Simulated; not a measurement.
Nudged elastic band run: C$_{2}$H$_{9}$BS

Input file:

```yaml
crystal:
  periodic: [false, false, false]
  atoms:
    - { symbol: B, position_ang: [0.229694, -0.037949, 0.504479] }
    - { symbol: S, position_ang: [1.829472, 0.778028, 0.639196] }
    - { symbol: C, position_ang: [-1.129194, 0.744816, 0.615738] }
    - { symbol: C, position_ang: [0.258527, -1.593622, 0.269232] }
    - { symbol: H, position_ang: [0.843895, 0.708731, -2.400335] }
    - { symbol: H, position_ang: [0.367011, 0.589702, -2.982193] }
    - { symbol: H, position_ang: [1.407632, 2.051144, 0.807519] }
    - { symbol: H, position_ang: [-1.041526, 1.839018, 0.675468] }
    - { symbol: H, position_ang: [-1.783322, 0.493586, -0.236474] }
    - { symbol: H, position_ang: [-1.668153, 0.397837, 1.515648] }
    - { symbol: H, position_ang: [-0.385526, -2.102897, 1.00758] }
    - { symbol: H, position_ang: [-0.185387, -1.814529, -0.718388] }
    - { symbol: H, position_ang: [1.256877, -2.053866, 0.302727] }
basis:
  gaussian: { orbitals: def2-SVP }
hamiltonian:
  xc: pbe0
  dispersion: d4
neb:
  order_check: false
  images: 7
  f_tol: 0.05
  max_iterations: 60
  final_atoms:
    - { symbol: B, position_ang: [-0.14921987, 0.01127663, -0.38610384] }
    - { symbol: S, position_ang: [1.6480287, 0.9412508, 0.37898586] }
    - { symbol: C, position_ang: [-1.29106762, 0.71151778, 0.49174907] }
    - { symbol: C, position_ang: [0.13862687, -1.54152971, -0.12078126] }
    - { symbol: H, position_ang: [2.54567511, 0.57305519, -0.56242141] }
    - { symbol: H, position_ang: [-0.07969781, 0.37293295, -1.55357822] }
    - { symbol: H, position_ang: [1.52201325, 2.18734412, -0.12993973] }
    - { symbol: H, position_ang: [-1.36943317, 1.80403197, 0.36135661] }
    - { symbol: H, position_ang: [-2.25812562, 0.29526932, 0.15619567] }
    - { symbol: H, position_ang: [-1.22021196, 0.49695312, 1.57213039] }
    - { symbol: H, position_ang: [0.23852168, -1.80240802, 0.94697879] }
    - { symbol: H, position_ang: [-0.73688854, -2.10154137, -0.49597823] }
    - { symbol: H, position_ang: [1.01177896, -1.94815378, -0.65839669] }
  initial_path:
    images:
      - { positions_ang: [[0.229694, -0.037949, 0.504479], [1.829472, 0.778028, 0.639196], [-1.129194, 0.744816, 0.615738], [0.258527, -1.593622, 0.269232], [0.843895, 0.708731, -2.400335], [0.367011, 0.589702, -2.982193], [1.407632, 2.051144, 0.807519], [-1.041526, 1.839018, 0.675468], [-1.783322, 0.493586, -0.236474], [-1.668153, 0.397837, 1.515648], [-0.385526, -2.102897, 1.00758], [-0.185387, -1.814529, -0.718388], [1.256877, -2.053866, 0.302727]] }
      - { positions_ang: [[0.18959721, -0.03886326, 0.33004731], [1.8579473, 0.80832839, 0.60265454], [-1.14333397, 0.75362049, 0.54243644], [0.24784501, -1.59808692, 0.19214457], [0.89212613, 0.69168162, -2.05953737], [0.35567137, 0.5269745, -2.64612433], [1.40606726, 2.06280461, 0.77682748], [-1.05821969, 1.84218889, 0.54313549], [-1.86253111, 0.48126016, -0.2187996], [-1.58556756, 0.45862439, 1.48495522], [-0.24543945, -2.05268266, 1.00799216], [-0.28582824, -1.89821352, -0.67419648], [1.23166575, -2.03763769, 0.11866155]] }
      - { positions_ang: [[0.14950043, -0.03977753, 0.15561562], [1.88642261, 0.83862879, 0.56611308], [-1.15747394, 0.76242498, 0.46913489], [0.23716302, -1.60255183, 0.11505714], [0.94035727, 0.67463224, -1.71873974], [0.34433174, 0.464247, -2.31005566], [1.40450251, 2.07446522, 0.74613596], [-1.07491339, 1.84535977, 0.41080299], [-1.94174023, 0.46893433, -0.2011252], [-1.50298212, 0.51941178, 1.45426244], [-0.10535291, -2.00246833, 1.00840432], [-0.38626949, -1.98189805, -0.63000495], [1.2064545, -2.02140938, -0.0654039]] }
      - { positions_ang: [[0.10940364, -0.04069179, -0.01881606], [1.91489791, 0.86892918, 0.52957161], [-1.17161392, 0.77122947, 0.39583333], [0.22648103, -1.60701675, 0.03796971], [0.9885884, 0.65758286, -1.3779421], [0.33299211, 0.40151949, -1.97398698], [1.40293777, 2.08612583, 0.71544445], [-1.09160708, 1.84853066, 0.27847048], [-2.02094934, 0.45660849, -0.18345079], [-1.42039668, 0.58019917, 1.42356965], [0.03473364, -1.95225399, 1.00881648], [-0.48671073, -2.06558257, -0.58581343], [1.18124325, -2.00518107, -0.24946934]] }
      - { positions_ang: [[0.06930685, -0.04160605, -0.19324775], [1.94337322, 0.89922957, 0.49303015], [-1.18575389, 0.78003396, 0.32253177], [0.21579905, -1.61148166, -0.03911772], [1.03681954, 0.64053348, -1.03714447], [0.32165247, 0.33879199, -1.63791831], [1.40137303, 2.09778644, 0.68475293], [-1.10830077, 1.85170155, 0.14613798], [-2.10015846, 0.44428266, -0.16577639], [-1.33781125, 0.64098656, 1.39287687], [0.17482019, -1.90203966, 1.00922864], [-0.58715197, -2.14926709, -0.5416219], [1.156032, -1.98895275, -0.43353479]] }
      - { positions_ang: [[0.01467517, -0.02838538, -0.24146177], [1.86953709, 0.90973488, 0.46451908], [-1.21208232, 0.76290492, 0.3648361], [0.196506, -1.59399367, -0.0595336], [1.41403343, 0.62366391, -0.91846371], [0.2213149, 0.34732723, -1.61683329], [1.43153308, 2.12017586, 0.48107976], [-1.17358387, 1.83978415, 0.19994263], [-2.13965025, 0.40702932, -0.08528338], [-1.30841142, 0.6049782, 1.43769025], [0.19074556, -1.87713175, 0.99366618], [-0.62458612, -2.13733566, -0.53021099], [1.11996874, -1.97875301, -0.48975026]] }
      - { positions_ang: [[-0.03995651, -0.01516471, -0.2896758], [1.79570096, 0.92024019, 0.436008], [-1.23841075, 0.74577587, 0.40714042], [0.17721296, -1.57650569, -0.07994949], [1.79124732, 0.60679434, -0.79978294], [0.12097733, 0.35586247, -1.59574827], [1.46169314, 2.14256528, 0.2774066], [-1.23886697, 1.82786676, 0.25374729], [-2.17914204, 0.36977599, -0.00479036], [-1.2790116, 0.56896984, 1.48250363], [0.20667094, -1.85222384, 0.97810372], [-0.66202026, -2.12540423, -0.51880007], [1.08390548, -1.96855327, -0.54596574]] }
      - { positions_ang: [[-0.09458819, -0.00194404, -0.33788982], [1.72186483, 0.93074549, 0.40749693], [-1.26473918, 0.72864683, 0.44944474], [0.15791992, -1.5590177, -0.10036538], [2.16846122, 0.58992476, -0.68110217], [0.02063976, 0.36439771, -1.57466324], [1.4918532, 2.1649547, 0.07373343], [-1.30415007, 1.81594936, 0.30755195], [-2.21863383, 0.33252265, 0.07570265], [-1.24961178, 0.53296148, 1.52731701], [0.22259631, -1.82731593, 0.96254125], [-0.6994544, -2.1134728, -0.50738915], [1.04784222, -1.95835352, -0.60218121]] }
      - { positions_ang: [[-0.14921987, 0.01127663, -0.38610384], [1.6480287, 0.9412508, 0.37898586], [-1.29106762, 0.71151778, 0.49174907], [0.13862687, -1.54152971, -0.12078126], [2.54567511, 0.57305519, -0.56242141], [-0.07969781, 0.37293295, -1.55357822], [1.52201325, 2.18734412, -0.12993973], [-1.36943317, 1.80403197, 0.36135661], [-2.25812562, 0.29526932, 0.15619567], [-1.22021196, 0.49695312, 1.57213039], [0.23852168, -1.80240802, 0.94697879], [-0.73688854, -2.10154137, -0.49597823], [1.01177896, -1.94815378, -0.65839669]] }
```

Launched with:

```bash
$ dft run input.yaml --threads 2 --pin off --max-ram 3072MiB --backend cpu --events-out ev --progress --plain --runs-dir out
```

Output, in part (warnings, iteration lines, the closing report on the highest movable image, with atoms numbered from 0):

```
NEB end point (image 0): max|allowed force component| = 2.405e-2 eV/Å (the criterion of neb.relax_end_points is 1.000e-2)
NEB end point (image 8): max|allowed force component| = 1.425e-2 eV/Å (the criterion of neb.relax_end_points is 1.000e-2)
NEB iter   1: max|band force component| = 4.455e0 eV/Å  barrier→ = 1.3304 eV  barrier← = 0.7684 eV  Δτ_max = 0.2000 Å  (231 SCF iters)
NEB iter   2: max|band force component| = 1.910e0 eV/Å  barrier→ = 1.0680 eV  barrier← = 0.5061 eV  Δτ_max = 0.2000 Å  (189 SCF iters)
NEB iter   3: max|band force component| = 2.163e0 eV/Å  barrier→ = 1.0603 eV  barrier← = 0.4983 eV  Δτ_max = 0.1009 Å  (188 SCF iters)
NEB iter   4: max|band force component| = 6.108e-1 eV/Å  barrier→ = 0.9673 eV  barrier← = 0.4053 eV  CI = image 5  Δτ_max = 0.2000 Å  (193 SCF iters)
NEB iter   5: max|band force component| = 6.486e-1 eV/Å  barrier→ = 1.0629 eV  barrier← = 0.5009 eV  CI = image 5  Δτ_max = 0.0554 Å  (194 SCF iters)
NEB iter   6: max|band force component| = 5.631e-1 eV/Å  barrier→ = 1.0538 eV  barrier← = 0.4918 eV  CI = image 5  Δτ_max = 0.0513 Å  (189 SCF iters)
NEB iter   7: max|band force component| = 2.274e-1 eV/Å  barrier→ = 1.0489 eV  barrier← = 0.4870 eV  CI = image 5  Δτ_max = 0.0464 Å  (179 SCF iters)
NEB iter   8: max|band force component| = 1.078e-1 eV/Å  barrier→ = 1.0478 eV  barrier← = 0.4858 eV  CI = image 5  Δτ_max = 0.0311 Å  (176 SCF iters)
NEB iter   9: max|band force component| = 3.985e-2 eV/Å  barrier→ = 1.0476 eV  barrier← = 0.4856 eV  CI = image 5  Δτ_max = 0.0000 Å  (341 SCF iters)
Total energy: -13719.25763770 eV, -504.1734189386 hartree
Atom 0 at     0.059666    -0.019753    -0.243620 Å, force    -0.019896     0.017830    -0.014971 eV/Å
Atom 1 at     1.866285     0.822497     0.450121 Å, force     0.013103    -0.004675     0.015890 eV/Å
Atom 2 at    -1.177204     0.788506     0.335342 Å, force    -0.008669    -0.004021    -0.005315 eV/Å
Atom 3 at     0.229540    -1.589487    -0.068825 Å, force     0.002012    -0.006922     0.003230 eV/Å
Atom 4 at     1.131338     0.664493    -0.937182 Å, force    -0.003344    -0.002381    -0.004414 eV/Å
Atom 5 at     0.222192     0.281384    -1.499852 Å, force     0.004326    -0.004841     0.000065 eV/Å
Atom 6 at     1.420818     2.092340     0.570746 Å, force     0.000498     0.004746    -0.001645 eV/Å
Atom 7 at    -1.148242     1.868929     0.123080 Å, force    -0.000702     0.004092     0.001827 eV/Å
Atom 8 at    -2.114222     0.399149    -0.097871 Å, force     0.000936    -0.002264     0.000514 eV/Å
Atom 9 at    -1.247832     0.661488     1.428149 Å, force     0.007131    -0.001536     0.004735 eV/Å
Atom 10 at     0.189761    -1.865900     0.997434 Å, force     0.003205     0.000994     0.003234 eV/Å
Atom 11 at    -0.599602    -2.112222    -0.574189 Å, force    -0.001992     0.001717    -0.000594 eV/Å
Atom 12 at     1.167501    -1.991425    -0.483135 Å, force     0.003392    -0.002738    -0.002555 eV/Å
Dipole moment:    -0.016797     0.223850    -0.093243 e Å
```

The run converged. A vibrational analysis at the climbing image gives one clearly imaginary mode, 654i cm⁻¹: a first-order saddle point. The orbitals stay closed-shell, which can raise the energy where a bond breaks towards radicals; this wasn't checked here.

Final band (atoms are numbered from 1 in the order of the input):

```json
{"image": "0", "path coordinate (Å)": "0.00", "energy (eV)": "0.00", "H5–H6 (Å)": "0.76", "B1–H6 (Å)": "3.55", "S2–H5 (Å)": "3.20"}
{"image": "1", "path coordinate (Å)": "0.64", "energy (eV)": "0.01", "H5–H6 (Å)": "0.76", "B1–H6 (Å)": "3.24", "S2–H5 (Å)": "3.15"}
{"image": "2", "path coordinate (Å)": "1.28", "energy (eV)": "0.05", "H5–H6 (Å)": "0.76", "B1–H6 (Å)": "2.84", "S2–H5 (Å)": "2.95"}
{"image": "3", "path coordinate (Å)": "1.92", "energy (eV)": "0.21", "H5–H6 (Å)": "0.76", "B1–H6 (Å)": "2.31", "S2–H5 (Å)": "2.59"}
{"image": "4", "path coordinate (Å)": "2.56", "energy (eV)": "0.61", "H5–H6 (Å)": "0.80", "B1–H6 (Å)": "1.72", "S2–H5 (Å)": "2.19"}
{"image": "5", "path coordinate (Å)": "3.20", "energy (eV)": "1.05", "H5–H6 (Å)": "1.14", "B1–H6 (Å)": "1.30", "S2–H5 (Å)": "1.58"}
{"image": "6", "path coordinate (Å)": "3.98", "energy (eV)": "0.75", "H5–H6 (Å)": "1.90", "B1–H6 (Å)": "1.23", "S2–H5 (Å)": "1.35"}
{"image": "7", "path coordinate (Å)": "4.76", "energy (eV)": "0.59", "H5–H6 (Å)": "2.58", "B1–H6 (Å)": "1.22", "S2–H5 (Å)": "1.35"}
{"image": "8", "path coordinate (Å)": "5.54", "energy (eV)": "0.56", "H5–H6 (Å)": "2.81", "B1–H6 (Å)": "1.22", "S2–H5 (Å)": "1.35"}
```

Run time: 100 s on 2 threads of Intel(R) Xeon(R) 6975P-C (Granite Rapids) (shared host), peak memory 0.23 GiB.
